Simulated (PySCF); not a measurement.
Species: C3H10AlFO.
Cartesian coordinates in Å at the PBE0-D3(BJ)/def2-SVP level; atoms count from 1:
```xyz
16
C3H10AlFO angstrom
C      2.0451    0.0674   -1.1691
Al     1.2805   -0.7258    0.4722
O     -0.6530   -0.0409    0.3696
C     -1.7915   -0.8723    0.1474
C     -0.8944    1.3299    0.3504
F     -1.2210    1.7284   -0.9009
H      1.2755    0.6234   -1.7339
H      2.4446   -0.6965   -1.8570
H      2.8635    0.7760   -0.9603
H      0.8860   -2.2822    0.4901
H      1.6457   -0.0276    1.8731
H     -2.5219   -0.7194    0.9568
H     -2.2417   -0.6352   -0.8262
H     -1.4279   -1.9056    0.1574
H     -1.7344    1.5698    1.0248
H      0.0367    1.8194    0.6714
```

Theory: PySCF 2.14.0, PBE0-D3(BJ)/def2-SVP geometry optimisation, gas phase.

Take the most abundant isotopes and a rigid rotor. The values belong to one conformer with, in the numbering `[CH3:1][AlH2-:2][O+:3]([CH3:4])[CH2:5][F:6]`, C1–Al2–O3–C4 112°, Al2–O3–C5–F6 104°.

Task: Give the principal moments of inertia and the rotational constants in MHz.

Result: Ia = 146.53, Ib = 271.68, Ic = 351.49 u·Å²; 505379 MHz·u·Å²/I gives A = 3449, B = 1860, C = 1438 MHz.

Task: What kind of rotor is it?

Result: An asymmetric top. Ray's parameter κ = (2B − A − C)/(A − C) = -0.580; −1 is the prolate and +1 the oblate limit.

Task: Is it planar, by Δ = Ic − Ia − Ib?

Result: Not planar: Δ = Ic − Ia − Ib = -66.72 u·Å². For a rigid frame Δ = −2 Σ m c², so Σ m c² = 33.36 u·Å² lies off the ab plane: 14.04 from hydrogen and 19.32 from heavier atoms. The atom farthest from that plane is 1.89 Å away.

Task: Where do the levels up to J = 2 lie, in MHz?

Result: Above 0(0,0):
J = 1: 1(0,1) 3298, 1(1,1) 4887, 1(1,0) 5309
J = 2: 2(0,2) 9820, 2(1,2) 11060, 2(1,1) 12328, 2(2,1) 17094, 2(2,0) 17167
Those of J = 1 are B + C, A + C and A + B.

Task: Which lines would a microwave search look for?

Result: The dipole components are |μa| = 4.18 D, |μb| = 0.87 D, |μc| = 0.02 D. Intensities carry the squares of the components, which stand as 1.00 : 0.04 : 0.00 (a : b : c). Some lines, for components of 0.1 D or more:

```
type  branch         J(Ka,Kc)    MHz  lower level (cm⁻¹)
   b       Q  1(1,0) ← 1(0,1)   2011               0.110
   a       R  1(0,1) ← 0(0,0)   3298               0.000
   b       Q  2(2,0) ← 2(1,1)   4840               0.411
   b       R  1(1,1) ← 0(0,0)   4887               0.000
   b       R  2(0,2) ← 1(1,1)   4934               0.163
   a       R  2(0,2) ← 1(0,1)   6522               0.110
   b       R  2(1,2) ← 1(0,1)   7762               0.110
   b       R  3(0,3) ← 2(1,2)   8373               0.369
   b       Q  3(3,0) ← 3(2,1)   8696               0.912
   a       R  3(0,3) ← 2(0,2)   9613               0.328
   b       R  3(1,3) ← 2(0,2)  10458               0.328
   b       R  2(2,1) ← 1(1,0)  11785               0.177
   b       R  3(3,0) ← 2(2,1)  18945               0.570
```

Task: Estimate the classical rotational partition function at 10 K, 200 K and 298.15 K.

Result: Point group C1, symmetry number σ = 1; q = (√π/σ)·√((kT/h)³/(ABC)), k/h = 20836.6 MHz/K: 1760 at 10 K, 157000 at 200 K, 286000 at 298.15 K.

Stationary, but not proved a minimum. No vibrational averaging or centrifugal distortion is included, and the geometry carries the error of its method. A rigid rotor knows nothing of internal rotation, which can split or shift real lines. Quadrupole hyperfine structure (27Al) is left out.

Run time: the PBE0-D3(BJ)/def2-SVP geometry optimisation behind this (16 atoms in its input) took 52 s of wall time on one thread (processor not recorded).
